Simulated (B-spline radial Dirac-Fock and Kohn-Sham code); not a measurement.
# Md⁷⁺: non-radiative channels of the M2 vacancy

System: Md⁷⁺ in the configuration 1s2 2s2 2p6 3s2 3p6 3d10 4s2 4p6 4d10 4f14 5s2 5p6 5d10 5f8 6s2 6p6.

Input file task.json (cfg lists n, l and occupation; rrms is the nuclear radius in fm):

```json
{"items": [{
  "Z": 101,
  "q": 7,
  "cfg": [[1, 0, 2], [2, 0, 2], [2, 1, 6], [3, 0, 2], [3, 1, 6], [3, 2, 10], [4, 0, 2], [4, 1, 6], [4, 2, 10], [4, 3, 14], [5, 0, 2], [5, 1, 6], [5, 2, 10], [5, 3, 8], [6, 0, 2], [6, 1, 6]],
  "A": 258,
  "rrms": 5.8921,
  "do": ["binding", "quiet", "decay"],
  "holes": ["K", "L1", "L2", "L3", "M1", "M2", "M3", "M4", "M5", "N1", "N2", "N3", "N4", "N5", "N6", "N7"]
}]}
```

Command: `python xray_run.py task.json out`

These are calculated numbers from a radial B-spline solver; the model is a relativistic independent-particle model: LDA orbitals of the hole state, radiative multipoles to third order, Auger rates from the Coulomb interaction with a continuum orbital, Dirac-Fock energies. Kinetic energies are configuration averages from the vacuum level; the two-hole energies are estimated from single-hole states.

| transition | kinetic energy (eV) | width (meV) | share (%) |
| --- | --- | --- | --- |
| M2-M4N2 | 100.4 | 864 | 5.5 |
| M2-M3N4 | 151.8 | 202 | 1.3 |
| M2-M5N1 | 170.0 | 118 | 0.7 |
| M2-M3N5 | 224.1 | 337 | 2.1 |
| M2-M5N2 | 372.5 | 968 | 6.1 |
| M2-M4N3 | 504.6 | 418 | 2.6 |
| M2-M3N6 | 642.5 | 461 | 2.9 |
| M2-M3N7 | 663.4 | 351 | 2.2 |
| M2-M4N4 | 823.6 | 274 | 1.7 |
| M2-M4N5 | 893.4 | 554 | 3.5 |
| M2-M4N6 | 1315.8 | 2680 | 17.0 |
| M2-M4N7 | 1333.2 | 4260 | 27.0 |
| M2-M4O1 | 1482.7 | 219 | 1.4 |
| M2-M4O2 | 1570.1 | 185 | 1.2 |
| M2-M5N6 | 1585.8 | 169 | 1.1 |
| M2-M4O5 | 1824.5 | 127 | 0.8 |
| M2-M5O2 | 1842.6 | 154 | 1.0 |
| M2-M4O6 | 1972.3 | 171 | 1.1 |
| M2-M4O7 | 1975.0 | 286 | 1.8 |
| M2-N2N3 | 3580.3 | 163 | 1.0 |
| M2-N2N4 | 3903.7 | 169 | 1.1 |
| M2-N2N5 | 3968.2 | 258 | 1.6 |
| M2-N2N7 | 4406.8 | 172 | 1.1 |
| M2-N6N7 | 5616.3 | 179 | 1.1 |

Coster-Kronig rates are the weakest part of this model and often come out 1.5 to 2.5 times too large. The listed channels hold 87 % of the non-radiative rate. Summed by principal shells, of 15.8 eV in all: MMN 75.5 %, MMO 10.8 %, MNN 9.0 %, MNO 2.9 %, MMP 1.1 %, MNP 0.4 %.
